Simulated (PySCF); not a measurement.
Ge(H)(Me)2(OH) (C2H8GeO), SMILES [CH3][GeH]([CH3])[OH].

The structure is a stationary point at B3LYP-D3(BJ)/def2-SVP. One conformer was computed; it need not be the lowest.

Two levels are set side by side: PBE/def2-TZVP (PySCF) and B3LYP/def2-TZVP (PySCF). Same geometry, gas phase. Differences are taken from unrounded values.

```json
[
 {"quantity": "orbital gap (eV)", "B3LYP": "7.95"},
 {"quantity": "highest occupied level (eV)", "B3LYP": "-7.63"},
 {"quantity": "lowest empty level (eV)", "B3LYP": "0.32"},
 {"quantity": "dipole moment (D)", "B3LYP": "2.15"},
 {"quantity": "mean polarisability (bohr³)", "B3LYP": "59.1"}
]
```

Task: What does PBE give, and how far is it from B3LYP? (An estimate is asked for; the answer gives what the named calculation found.)

Result: 
```tsv
quantity	PBE	PBE minus B3LYP
orbital gap (eV)	6.18	-1.77
highest occupied level (eV)	-6.36	1.26
lowest empty level (eV)	-0.19	-0.51
dipole moment (D)	2.07	-0.08
mean polarisability (bohr³)	60.8	1.7
```

Without exact exchange PBE keeps part of each electron's self-repulsion, which lifts occupied levels and narrows the gap. Differences between two approximate levels are no errors against the true value.

Rough cost on one machine, each run with all the roots and properties that it gave: B3LYP against PBE within a factor of 2.
